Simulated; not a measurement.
Cost and result for the atomization energy of `F[C]1(F)[GaH][SbH]1` (7 atoms, 7 bonds).

Total charge 0; spin multiplicity 1. Correlated methods include outer-core shells of Ga, Sb, which these sets cover unevenly. Scalar relativity is left out up to krypton. Sb takes the def2 core potential. All single points use the PBE0-D4/def2-TZVP geometry. Program: an electronic-structure code. All runs use 4 threads of a server CPU on a shared host. Times are those of one run each, without the atoms' runs, and a repeat can differ threefold. Electronic energies, without spin–orbit coupling; frozen cores. CCSD(T)/CBS adds CCSD(T) − MP2 in def2-TZVPP to the MP2 limit, and its time is that of the two runs behind it. T1 = 0.016. With those shells the extrapolation isn't a true limit. B3LYP takes the VWN-RPA correlation (the form of Gaussian; ORCA's B3LYP/G). HSE06 is the plane-wave form, built on full-range PBE exchange.

CCSD(T)/CBS is a level of theory with its own doubt, some kJ/mol a heavy atom from the limit and from the frozen cores, so smaller differences don't rank the functionals.

```
                            level  functions  wall time  atomization (kcal/mol)  difference from CCSD(T)/CBS  per bond
             revPBE-D4/def2-TZVPP        219      2.6 s                   464.4                          2.0       0.3
  PBE-D4/def2-TZVPP (with forces)        219      3.2 s                   485.7                         23.3       3.3
               PBE0-D4/def2-TZVPP        219      3.6 s                   461.2                         -1.2      -0.2
              BHLYP-D4/def2-TZVPP        219      4.1 s                   426.3                        -36.1      -5.2
              HSE06-D4/def2-TZVPP        219      4.3 s                   461.5                         -0.9      -0.1
          CAM-B3LYP-D4/def2-TZVPP        219      4.3 s                   458.5                         -3.9      -0.6
B3LYP-D4/def2-TZVPP (with forces)        219        6 s                   456.5                         -5.9      -0.9
            r2SCANh-D4/def2-TZVPP        219      6.5 s                   457.2                         -5.2      -0.7
              PBE-QIDH/def2-TZVPP        219      7.5 s                   452.5                         -9.9      -1.4
                 CCSD(T)/def2-SVP        110       12 s                   415.4                        -47.0      -6.7
                   MP2/def2-QZVPP        402       23 s                   469.7                          7.3       1.0
               CCSD(T)/def2-TZVPP        219    4.1 min                   444.3                        -18.1      -2.6
                CCSD(T)/CBS(def2)          –    4.5 min                   462.4                          0.0       0.0
```

The D4 term adds +8.0 kcal/mol with B3LYP and +4.1 kcal/mol with PBE0; it sums over pairs of atoms, weighted by their polarisabilities, and B3LYP, whose exchange is more repulsive, gets the larger term. From BLYP to BHLYP (50 % exact exchange), in def2-TZVPP and without D4, the atomization energy moves by −36.8 kcal/mol: exact exchange takes away binding that semilocal exchange gives to molecules. In def2-TZVPP, CCSD(T) changes the Hartree–Fock value by +182.1 kcal/mol (the triples alone add +16.1 kcal/mol) and MP2 by +196.8 kcal/mol; breaking electron pairs costs correlation energy, which Hartree–Fock lacks.

Wall times of runs on species here (7 atoms): PBE0-D4/def2-SVP single point, 1.8 s; PBE0-D4/def2-TZVPP single point, 3.6 s; CAM-B3LYP-D4/def2-TZVPP single point, 4.3 s; PBE0-D4/def2-QZVPP single point, 10 s; MP2/def2-QZVPP single point, 23 s; CCSD(T)/def2-TZVPP single point, 4.1 min. They ran on 4 threads (processor not recorded). The program was a development build.
